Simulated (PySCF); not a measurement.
C$_{2}$H$_{10}$Al$_{2}$, singlet, geometry from GFN2-xTB (such geometries of metal compounds can be far from the true shape); M06/def2-SV(P) run with PySCF.

PySCF was given this input:
```python
from pyscf import gto, scf, dft

mol = gto.M(
    atom='''
Al    1.28736537   -0.01642584    0.22825477
Al   -1.29083694    0.01525372    0.20781473
C     0.02296813    1.65687461   -0.32912975
H     0.89539828    2.29703449   -0.10511443
H    -0.83691170    2.31832018   -0.11884823
H     0.03035899    1.54625732   -1.43281829
H     1.69750573   -0.02562045    1.72313156
H     2.40877121   -0.02718069   -0.84858799
C    -0.01765425   -1.65508046   -0.33835543
H    -0.89351296   -2.29639794   -0.13170284
H     0.83879701   -2.31768363   -0.11796905
H    -0.00747711   -1.53853160   -1.44141118
H    -1.72472561    0.01643009    1.69600003
H    -2.39495672    0.03184494   -0.88667205
''',
    basis='def2-sv(p)',
    verbose=4,
)

mf = dft.RKS(mol)
mf.xc = 'm06'
mf.grids.prune = dft.gen_grid.treutler_prune
mf.kernel()
mf.analyze()
```

The log (banner, timings and long lists left out):

```
PySCF version 2.14.0

[INPUT] verbose = 4
[INPUT] num. atoms = 14
[INPUT] num. electrons = 48
[INPUT] charge = 0
[INPUT] spin (= nelec alpha-beta = 2S) = 0
[INPUT] symmetry False subgroup None
[INPUT] Mole.unit = angstrom
[INPUT] Symbol           X                Y                Z      unit          X                Y                Z       unit  Magmom
[INPUT]  1 Al     1.287365370000  -0.016425840000   0.228254770000 AA    2.432767971549  -0.031040338966   0.431339001926 Bohr   0.0
[INPUT]  2 Al    -1.290836940000   0.015253720000   0.207814730000 AA   -2.439328288072   0.028825353181   0.392712924350 Bohr   0.0
[INPUT]  3 C      0.022968130000   1.656874610000  -0.329129750000 AA    0.043403475293   3.131039235646  -0.621965086947 Bohr   0.0
[INPUT]  4 H      0.895398280000   2.297034490000  -0.105114430000 AA    1.692057521607   4.340766084780  -0.198637484440 Bohr   0.0
[INPUT]  5 H     -0.836911700000   2.318320180000  -0.118848230000 AA   -1.581533903444   4.380990209252  -0.224590605089 Bohr   0.0
[INPUT]  6 H      0.030358990000   1.546257320000  -1.432818290000 AA    0.057370176518   2.922002852904  -2.707634154368 Bohr   0.0
[INPUT]  7 H      1.697505730000  -0.025620450000   1.723131560000 AA    3.207820924580  -0.048415633688   3.256246724995 Bohr   0.0
[INPUT]  8 H      2.408771210000  -0.027180690000  -0.848587990000 AA    4.551917883637  -0.051364059977  -1.603598893695 Bohr   0.0
[INPUT]  9 C     -0.017654250000  -1.655080460000  -0.338355430000 AA   -0.033361697435  -3.127648783519  -0.639399095459 Bohr   0.0
[INPUT] 10 H     -0.893512960000  -2.296397940000  -0.131702840000 AA   -1.688494783149  -4.339563179615  -0.248882297427 Bohr   0.0
[INPUT] 11 H      0.838797010000  -2.317683630000  -0.117969050000 AA    1.585096623004  -4.379787304088  -0.222929195675 Bohr   0.0
[INPUT] 12 H     -0.007477110000  -1.538531600000  -1.441411180000 AA   -0.014129690103  -2.907403357989  -2.723872363086 Bohr   0.0
[INPUT] 13 H     -1.724725610000   0.016430090000   1.696000030000 AA   -3.259259042923   0.031048370302   3.204975563954 Bohr   0.0
[INPUT] 14 H     -2.394956720000   0.031844940000  -0.886672050000 AA   -4.525812280987   0.060178215053  -1.675567336807 Bohr   0.0

nuclear repulsion = 210.896521607881
number of shells = 48
number of NR pGTOs = 160
number of NR cGTOs = 84
basis = def2-sv(p)
ecp = {}

******** <class 'pyscf.dft.rks.RKS'> ********
method = RKS
initial guess = minao
damping factor = 0
level_shift factor = 0
DIIS = <class 'pyscf.scf.diis.CDIIS'>
diis_start_cycle = 1
diis_space = 8
diis_damp = 0
SCF conv_tol = 1e-09
SCF conv_tol_grad = None
SCF max_cycles = 50
direct_scf = True
direct_scf_tol = 1e-13
XC library pyscf.dft.libxc version 7.1.2
    S. Lehtola, C. Steigemann, M. J. T. Oliveira, and M. A. L. Marques,  SoftwareX 7, 1–5 (2018)
XC functionals = m06
    Y. Zhao and D. G. Truhlar,  Theor. Chem. Acc. 120, 215 (2008)
    Y. Zhao and D. G. Truhlar,  Theor. Chem. Acc. 120, 215 (2008)
radial grids:
    Treutler-Ahlrichs [JCP 102, 346 (1995); DOI:10.1063/1.469408] (M4) radial grids

becke partition: Becke, JCP 88, 2547 (1988); DOI:10.1063/1.454033
pruning grids: <function treutler_prune>
grids dens level: 3
symmetrized grids: False
atomic radii adjust function: <function treutler_atomic_radii_adjust>
small_rho_cutoff = 0
Set gradient conv threshold to 3.16228e-05
Initial guess from minao.
tot grids = 143944
init E= -566.635826692939
  HOMO = -0.326365119637741  LUMO = -0.0341548365138822  gap/eV = 7.95145
cycle= 1 E= -566.695875125861  delta_E= -0.06  |g|= 0.413  |ddm|= 3.22
  HOMO = -0.267403333476257  LUMO = 0.0202238019401775  gap/eV = 7.82673
cycle= 2 E= -566.695854488899  delta_E= 2.06e-05  |g|= 0.421  |ddm|= 0.828
  HOMO = -0.291532427454875  LUMO = 0.00739549108536908  gap/eV = 8.13424
cycle= 3 E= -566.74346591241  delta_E= -0.0476  |g|= 0.0452  |ddm|= 0.434
  HOMO = -0.298557500547404  LUMO = 0.00948143853087879  gap/eV = 8.38217
cycle= 4 E= -566.744162895853  delta_E= -0.000697  |g|= 0.00658  |ddm|= 0.0911
  HOMO = -0.298483975544967  LUMO = 0.00906567650994861  gap/eV = 8.36885
cycle= 5 E= -566.744177393448  delta_E= -1.45e-05  |g|= 0.00185  |ddm|= 0.0119
  HOMO = -0.298104486079951  LUMO = 0.00916267174285545  gap/eV = 8.36117
cycle= 6 E= -566.744178682366  delta_E= -1.29e-06  |g|= 0.000222  |ddm|= 0.00331
  HOMO = -0.298119977671903  LUMO = 0.00914826527810275  gap/eV = 8.36119
cycle= 7 E= -566.7441786969  delta_E= -1.45e-08  |g|= 2.9e-05  |ddm|= 0.000312
  HOMO = -0.298122096875798  LUMO = 0.00914615339072578  gap/eV = 8.36119
cycle= 8 E= -566.744178697165  delta_E= -2.66e-10  |g|= 8.71e-06  |ddm|= 5.88e-05
  HOMO = -0.298122988888947  LUMO = 0.00914519722799545  gap/eV = 8.36119
Extra cycle  E= -566.744178697179  delta_E= -1.34e-11  |g|= 7.04e-06  |ddm|= 2.39e-05
converged SCF energy = -566.744178697179
**** SCF Summaries ****
Total Energy =                        -566.744178697178768
Nuclear Repulsion Energy =             210.896521607880885
One-electron Energy =                -1201.822191744702195
Two-electron Energy =                  424.181491439642571
Two-electron Coulomb Energy =          475.971137734823742
DFT Exchange-Correlation Energy =      -51.789646295181150
HOMO-LUMO gap [eV] =                     8.361193224093336
**** MO energy ****
MO #1   energy= -56.1489641981853  occ= 2
MO #2   energy= -56.1489463942495  occ= 2
MO #3   energy= -10.2512981968995  occ= 2
MO #4   energy= -10.2512919009549  occ= 2
MO #5   energy= -4.20691185315916  occ= 2
MO #6   energy= -4.20685714063273  occ= 2
MO #7   energy= -2.72871740677967  occ= 2
MO #8   energy= -2.72863506039165  occ= 2
MO #9   energy= -2.72653632292356  occ= 2
MO #10  energy= -2.72589892927063  occ= 2
MO #11  energy= -2.72281082714002  occ= 2
MO #12  energy= -2.72272787506148  occ= 2
MO #13  energy= -0.731720685612834 occ= 2
MO #14  energy= -0.71735937023044  occ= 2
MO #15  energy= -0.473157953235536 occ= 2
MO #16  energy= -0.46488515355116  occ= 2
MO #17  energy= -0.45024152436679  occ= 2
MO #18  energy= -0.434714924401793 occ= 2
MO #19  energy= -0.425134213281313 occ= 2
MO #20  energy= -0.359837119235237 occ= 2
MO #21  energy= -0.334401253543061 occ= 2
MO #22  energy= -0.318190750176019 occ= 2
MO #23  energy= -0.30344410401481  occ= 2
MO #24  energy= -0.298122988888947 occ= 2
MO #25  energy= 0.00914519722799545 occ= 0
MO #26  energy= 0.0249676589557017 occ= 0
MO #27  energy= 0.0274548643239414 occ= 0
MO #28  energy= 0.0374201797732976 occ= 0
MO #29  energy= 0.0522340077489263 occ= 0
MO #30  energy= 0.0819643631421396 occ= 0
MO #31  energy= 0.0909413441781008 occ= 0
MO #32  energy= 0.092215632592275  occ= 0
 ** Mulliken pop on meta-lowdin orthogonal AOs  **
 ** Mulliken pop  **
 ** Mulliken atomic charges  **
charge of    0Al =      0.49477
charge of    1Al =      0.49476
charge of    2C =     -0.59538
charge of    3H =      0.14407
charge of    4H =      0.14410
charge of    5H =      0.11480
charge of    6H =     -0.15099
charge of    7H =     -0.15138
charge of    8C =     -0.59541
charge of    9H =      0.14411
charge of   10H =      0.14408
charge of   11H =      0.11480
charge of   12H =     -0.15099
charge of   13H =     -0.15136
Dipole moment(X, Y, Z, Debye):  0.00942,  0.00330, -1.22845
```
